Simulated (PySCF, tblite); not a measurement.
Isomers of C3H9N3Si2. Computed values, GFN2-xTB/tblite, gas phase, harmonic and unscaled. The method is semi-empirical: single wavenumbers can be off by several per cent or more. Modes of hydrogen on silicon can be 10 to 20 % off. One conformer each.

Electronic energies: PBE0/pcSseg-1 single points on the GFN2-xTB geometries (PySCF, gas phase).

```tsv
SMILES	electronic energy, lowest = 0 (kJ/mol)
C=CN([SiH3])[Si@H](N)C#N	110.8
N#C[Si@@H]1NCCN1[SiH3]	77.0
N#C[C@@H]1C[Si@@H]1[SiH](N)N	156.1
N#C[C@@H]1C[Si@H](N)N[SiH2]1	0.0
C=N[Si@@](C)(N)[SiH2]C#N	133.8
N#C[Si](N)(N)[SiH]1CC1	125.0
CN1C[Si@H](C#N)N[SiH2]1	46.0
```

How do GFN2-xTB zero-point energies change the relative energies?

```
                      SMILES  ZPE (kJ/mol)  of it from modes above 1550 cm⁻¹  electronic (kJ/mol)  with ZPE, lowest = 0 (kJ/mol)  lowest mode (cm⁻¹)  rings
N#C[C@@H]1C[Si@H](N)N[SiH2]1         314.4                             170.2                  0.0                            0.0                  64      1
     CN1C[Si@H](C#N)N[SiH2]1         313.7                             162.3                 46.0                           45.3                  46      1
      N#C[Si@@H]1NCCN1[SiH3]         311.1                             158.4                 77.0                           73.7                  54      1
    C=CN([SiH3])[Si@H](N)C#N         299.8                             176.1                110.8                           96.1                  7i      0
      N#C[Si](N)(N)[SiH]1CC1         319.2                             184.4                125.0                          129.8                 11i      1
    C=N[Si@@](C)(N)[SiH2]C#N         307.4                             182.2                133.8                          126.8                  17      0
N#C[C@@H]1C[Si@@H]1[SiH](N)N         315.2                             178.0                156.1                          156.9                  40      1
```

The zero-point energies span 19.4 kJ/mol, from `C=CN([SiH3])[Si@H](N)C#N` to `N#C[Si](N)(N)[SiH]1CC1`. Slightly imaginary modes are left out of the zero-point energy: `C=CN([SiH3])[Si@H](N)C#N` 6.7i cm⁻¹ and `N#C[Si](N)(N)[SiH]1CC1` 11.3i cm⁻¹. The lowest isomer stays, but the order above it changes.

And how do the electronic energies of GFN2-xTB itself compare?

`N#C[C@@H]1C[Si@H](N)N[SiH2]1` 3.0; `CN1C[Si@H](C#N)N[SiH2]1` 21.3; `N#C[Si@@H]1NCCN1[SiH3]` 0.0; `C=CN([SiH3])[Si@H](N)C#N` 95.0; `N#C[Si](N)(N)[SiH]1CC1` 303.0; `C=N[Si@@](C)(N)[SiH2]C#N` 246.7; `N#C[C@@H]1C[Si@@H]1[SiH](N)N` 220.0 kJ/mol, lowest = 0. Against the energies above, taken from the same isomer `N#C[C@@H]1C[Si@H](N)N[SiH2]1`, the largest difference is 175.0 kJ/mol.

What do entropy and thermal enthalpy add at 298.15 K and 1 bar (rigid rotor, harmonic oscillator, one conformer each)?

```json
{"SMILES": "N#C[C@@H]1C[Si@H](N)N[SiH2]1", "point group": "C1", "symmetry number": "1", "S (J/(mol K))": "418.4", "H − H(0) (kJ/mol)": "30.57", "ZPE + H − H(0) − TS (kJ/mol)": "220.2"}
{"SMILES": "CN1C[Si@H](C#N)N[SiH2]1", "point group": "C1", "symmetry number": "1", "S (J/(mol K))": "428.0", "H − H(0) (kJ/mol)": "31.17", "ZPE + H − H(0) − TS (kJ/mol)": "217.3"}
{"SMILES": "N#C[Si@@H]1NCCN1[SiH3]", "point group": "C1", "symmetry number": "1", "S (J/(mol K))": "423.3", "H − H(0) (kJ/mol)": "30.36", "ZPE + H − H(0) − TS (kJ/mol)": "215.3"}
{"SMILES": "N#C[C@@H]1C[Si@@H]1[SiH](N)N", "point group": "C1", "symmetry number": "1", "S (J/(mol K))": "440.4", "H − H(0) (kJ/mol)": "33.10", "ZPE + H − H(0) − TS (kJ/mol)": "217.0"}
```

Not tabulated: `C=CN([SiH3])[Si@H](N)C#N` (lowest mode only 7i cm⁻¹); `N#C[Si](N)(N)[SiH]1CC1` (lowest mode only 11i cm⁻¹); `C=N[Si@@](C)(N)[SiH2]C#N` (lowest mode only 17 cm⁻¹).

Wall-clock times with 17 atoms in the input: PBE0/pcSseg-1 NMR shielding in PySCF (7 runs), 57 s to 2 min each. They ran on one thread of Arm Neoverse N1 or Intel Xeon at 2.5 GHz. The times give a sense of scale. The hosts were shared, so the times are rough.
